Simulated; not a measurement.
One change: `BC(C=O)[SiH2]Cl` becomes `BC[SiH2]Cl`.

PBE0-D4/def2-TZVP geometries, multiplicity 1. Each molecule was computed in one conformer, which needn't be the lowest.

```json
{"property": "HOMO energy (B3LYP/def2-TZVPP) / eV", "`BC(C=O)[SiH2]Cl`": "-7.47"}
{"property": "HOMO energy (ωB97M-V/def2-TZVPP) / eV", "`BC(C=O)[SiH2]Cl`": "-10.09"}
{"property": "HOMO–LUMO gap (PBE0/def2-TZVPP) / eV", "`BC(C=O)[SiH2]Cl`": "5.57"}
{"property": "LUMO energy (B3LYP/def2-TZVPP) / eV", "`BC(C=O)[SiH2]Cl`": "-2.33"}
{"property": "size of the dipole moment (ωB97M-V/def2-TZVPP) / D", "`BC(C=O)[SiH2]Cl`": "2.63"}
{"property": "HOMO energy (PBE0/def2-TZVPP) / eV", "`BC(C=O)[SiH2]Cl`": "-7.71"}
```

Problem. Give the same properties after the change, and the shifts. (Estimate.)

Solution. The calculation gave: 
```json
{"property": "HOMO energy (B3LYP/def2-TZVPP) / eV", "`BC[SiH2]Cl`": "-8.58", "shift": "-1.11"}
{"property": "HOMO energy (ωB97M-V/def2-TZVPP) / eV", "`BC[SiH2]Cl`": "-11.05", "shift": "-0.96"}
{"property": "HOMO–LUMO gap (PBE0/def2-TZVPP) / eV", "`BC[SiH2]Cl`": "7.05", "shift": "1.48"}
{"property": "LUMO energy (B3LYP/def2-TZVPP) / eV", "`BC[SiH2]Cl`": "-1.99", "shift": "0.34"}
{"property": "size of the dipole moment (ωB97M-V/def2-TZVPP) / D", "`BC[SiH2]Cl`": "0.81", "shift": "-1.82"}
{"property": "HOMO energy (PBE0/def2-TZVPP) / eV", "`BC[SiH2]Cl`": "-8.84", "shift": "-1.13"}
```

With PBE0 the HOMO falls by 1.13 eV and the LUMO rises by 0.35 eV, so the gap widens by about 1.48 eV. PBE moves the HOMO by -1.37 eV and ωB97M-V by -0.96 eV. Dipoles are sizes alone; their direction can turn.

B3LYP here is the variant with VWN-RPA as its local correlation; programs differ in this.

Positive LUMOs are unbound, so they and the gaps depend on the basis.

Wall-clock times of runs on species here (10 to 12 atoms): PBE0-D4/def2-TZVPP single point (2 runs), 4.5 to 5 s each on 2 to 4 threads; B97M-V/def2-TZVPP single point, 16 s on 2 threads; wB97M-V/def2-TZVPP single point (2 runs), 18 to 19 s each on 2 to 4 threads; PBE0-D4/def2-TZVP relaxation (2 runs), 64 to 72 s each on 2 to 4 threads; PBE0-D4/def2-TZVP vibrational analysis, 2.9 min on 2 threads. The processor was Arm Neoverse V1. The hosts were shared, and the program was a development build.
